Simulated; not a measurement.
One start relaxed at several levels (unnamed code in def2-TZVP; correlated levels with the program's default frozen cores; the program runs unrestricted): H2OSi, multiplicity 3.

```xyz
4

Si    -0.0237     0.0280    -0.0030
O      1.3800    -0.5771     0.1766
H     -0.1785     1.2835    -0.7089
H     -1.1777    -0.7344     0.5353
```
Charge 0, spin multiplicity 3.

CCSD(T) started from a stationary point reached with PBE0/def2-TZVP. Bonds are judged by distance (1.2 times the sum of covalent radii, 1.32 for bridging hydrogen, 1.5 where pieces are held stiffly; atoms across a flat four-ring of two O, N, S or halogen bridges, and doubly bridged s-block atoms, are not joined).

The multiplicity alone is fixed; the levels may sit in different spatial states.

```
level         first stationary point  lowering from it (kcal/mol)  final structure  point group  O–Si bonds (Å)  Si–H bonds (Å)  lowest mode (cm⁻¹)  rough cost (core-s, shared machine)
------------  ----------------------  ---------------------------  ---------------  -----------  --------------  --------------  ------------------  -----------------------------------
PBE                          minimum                          0.0       same bonds           Cs           1.647           1.530                 315                                   40
r2SCAN                       minimum                          0.0       same bonds           Cs           1.651           1.507                 402                                   60
B3LYP (VWN5)                 minimum                          0.0       same bonds           Cs           1.660           1.503                 437                                   60
PBE0                         minimum                          0.0       same bonds           Cs           1.659           1.502                 441                                   70
CCSD(T)                      minimum                          0.0       same bonds           Cs           1.673           1.494                 479      1000 (from a pre-relaxed start)
```

PBE: At this level the state lies 57.4 kcal/mol above the end found at multiplicity 1.
PBE, r2SCAN, B3LYP (VWN5), PBE0: At the end point <S²> = 2.01.
r2SCAN: At this level the state lies 53.6 kcal/mol above the end found at multiplicity 1.
B3LYP (VWN5): At this level the state lies 57.0 kcal/mol above the end found at multiplicity 1.
PBE0: At this level the state lies 54.6 kcal/mol above the end found at multiplicity 1.
CCSD(T): At this level the state lies 61.6 kcal/mol above the end found at multiplicity 1.
CCSD(T): At the end point <S²> of the reference = 2.01.
